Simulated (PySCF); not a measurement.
Computed IR spectrum (relative IR intensity) of a molecule C₄H₇NS. Geometry: r2SCAN-D4/def2-SVP. The values are those of a single conformer. All values below come from r2SCAN-D4/def2-SVP in PySCF 2.14.0. Frequencies are harmonic and unscaled.

```csv
ν (cm⁻¹),relative intensity
291,6.0
386,15
442,17
592,11
621,100
722,3.0
747,14
751,4.3
887,6.3
970,6.3
1002,8.4
1219,42
1286,3.5
1439,2.9
1454,7.4
1479,12
1620,18
2040,86
3035,12
3085,4.8
3111,5.3
3144,2.6
3551,5.7
3667,5.9
```

Task: Pick the molecule that these values belong to.
(A) CSC1=NCC1
(B) CC1=NCCS1
(C) CSC=C=CN
(D) C=C/N=C/CS

Result: C, CSC=C=CN
